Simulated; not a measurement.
Reaction (atomization): `[SiH3][SiH2]CS` → C• + 8 H• + S• + 2 Si•

Computed with an electronic-structure code on PBE0-D4/def2-TZVP structures; ΔE is electronic, products minus reactants. CCSD(T)/CBS adds triple-zeta CCSD(T) − MP2 to the extrapolated MP2 energy (def2 sets, frozen cores). This one scheme is used for every species, atoms too. No spin–orbit coupling; open shells (•) take unrestricted orbitals. Spin–orbit coupling would lower the free atoms: a little for C, S, Si. Each species was taken in one conformer, which may not be the lowest.

| species | CCSD(T)/CBS(def2) energy (Eh) |
| --- | --- |
| `[SiH3][SiH2]CS` | -1018.78686 |
| C• | -37.79194 |
| H• | -0.50000 |
| S• | -397.67955 |
| Si• | -288.94402 |

Problem. Work out ΔE.

Solution. ΔE = 8 × (-0.50000) + 2 × (-288.94402) + (-37.79194) + (-397.67955) − (-1018.78686) = 1.42733 Eh = +895.7 kcal/mol.

Largest T1 diagnostic among the species: 0.012.

In def2-TZVPP, CCSD(T) changes the Hartree–Fock value by +202.4 kcal/mol (the triples alone add +9.7 kcal/mol) and MP2 changes it by +198.3 kcal/mol; breaking electron pairs costs correlation energy, which Hartree–Fock lacks. The D4 term adds +10.6 kcal/mol with B3LYP and +5.6 kcal/mol with PBE0; it sums over pairs of atoms, weighted by their polarisabilities, and B3LYP, whose exchange is more repulsive, gets the larger term. From PBE to PBE0 (25 % exact exchange), in def2-TZVPP and without D4, ΔE moves by −3.4 kcal/mol: exact exchange takes away binding that semilocal exchange gives to molecules.

B3LYP here is the variant with VWN-RPA as its local correlation; programs differ in this.

For atomizations the MP2-based limit and the directly extrapolated one differ by several kJ/mol either way, and by 10 to 25 for some Ge, Se and Sn compounds, so smaller differences from it don't rank the levels.

Wall-clock times of runs on species here (12 atoms): PBE0-D4/def2-TZVPP single point, 2 s; PBE0-D4/def2-TZVP relaxation, 14 s; CCSD(T)/def2-TZVPP single point, 53 s. They ran on 4 threads of Intel Xeon Platinum 8581C. The hosts were shared, so the times are rough. The program was a development build.
